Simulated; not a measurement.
`B[SiH](F)CC` + `OB(O)[TeH]` → `CC[Te]B(O)O` + `B[SiH2]F`  (substitution at a C–Si bond)

Computed with an electronic-structure code on PBE0-D4/def2-TZVP structures; ΔE is electronic, products minus reactants. CBS: MP2 limit from def2 TZ/QZ plus the TZ coupled-cluster correction, frozen cores. DFT in def2-TZVPP. def2 core potentials past Kr. For Te outer-core shells are correlated without core-valence functions, which leaves a few kJ/mol of doubt a bond. One conformer a species, not always the lowest.

| level | ΔE (kJ/mol) |
| --- | --- |
| PBE | 30.2 |
| r2SCAN | 32.2 |
| PBE0 | 32.3 |
| HF/def2-TZVPP | 33.5 |
| CCSD/def2-TZVPP | 26.3 |
| MP2/def2-QZVPP | 17.7 |
| SCS-MP2/def2-QZVPP | 18.8 |
| MP2/CBS(def2) | 16.9 |

Problem. What does CCSD(T)/CBS give? (Best estimate.)

Solution. Computed: +21.7 kJ/mol. The listed levels differ from it by 8.5, 10.5, 10.6, 11.8, 4.6, -4.0, -2.9, -4.8 kJ/mol.

Largest T1 diagnostic among the species: 0.012.

The D4 term adds −3.6 kJ/mol with B3LYP and −2.0 kJ/mol with PBE0; it sums over pairs of atoms, weighted by their polarisabilities, and B3LYP, whose exchange is more repulsive, gets the larger term. In def2-TZVPP, CCSD(T) changes the Hartree–Fock value by −9.7 kJ/mol (the triples alone add −2.5 kJ/mol) and MP2 changes it by −14.5 kJ/mol.

B3LYP here is the variant with VWN-RPA as its local correlation; programs differ in this.

CCSD(T)/CBS has its own doubt, a few kJ/mol and more with outer-core shells, so smaller differences from it don't rank the levels.

Wall times of runs on species here (7 to 13 atoms): PBE0-D4/def2-TZVPP single point (4 runs), 1.1 to 6.5 s each on 2 to 4 threads, plus one NVIDIA H100 GPU for one of the runs; CCSD(T)/def2-TZVPP single point (4 runs), 11 s to 3.1 min each on 2 to 4 threads, plus one NVIDIA H100 GPU for one of the runs. They ran on various AMD EPYC, Arm Neoverse and Intel Xeon processors (where recorded). Some hosts and some GPUs were shared with other jobs. The program was a development build.
